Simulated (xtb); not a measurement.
germanium monoxide (GeO), singlet, geometry from GFN2-xTB. Base run: GFN1-xTB run with xtb.

The xtb input:
```
$ xtb mol.xyz --gfn 1 --chrg 0 --uhf 0 --json

# file mol.xyz
2

Ge    -0.00000000    -0.00000000    -0.31515709
O      0.00000000     0.00000000     1.26062837
```

The base run was repeated with changes; each row names its change, and settings that it needs were set with it.

```json
[
 {"change": "base", "ΔE vs base (kcal/mol)": "0.000", "SCF cycles": "9", "dipole (D)": "3.90"},
 {"change": "charge = 2; multiplicity = 1", "ΔE vs base (kcal/mol)": "1008.8", "SCF cycles": "40", "dipole (D)": "-"},
 {"change": "charge = 0; multiplicity = 5", "ΔE vs base (kcal/mol)": "266.1", "SCF cycles": "11", "dipole (D)": "0.80"},
 {"change": "charge = 1; multiplicity = 2", "ΔE vs base (kcal/mol)": "377.9", "SCF cycles": "13", "dipole (D)": "-"},
 {"change": "charge = -1; multiplicity = 2", "ΔE vs base (kcal/mol)": "-97.4", "SCF cycles": "9", "dipole (D)": "-"},
 {"change": "charge = 1; multiplicity = 4", "ΔE vs base (kcal/mol)": "542.4", "SCF cycles": "15", "dipole (D)": "-"},
 {"change": "charge = 0; multiplicity = 3", "ΔE vs base (kcal/mol)": "92.3", "SCF cycles": "9", "dipole (D)": "3.98"}
]
```

All states are at the same geometry, so the differences are vertical. In GFN-xTB differences between charges lack an empirical shift and aren't ionisation energies, and spin states lack spin polarisation.
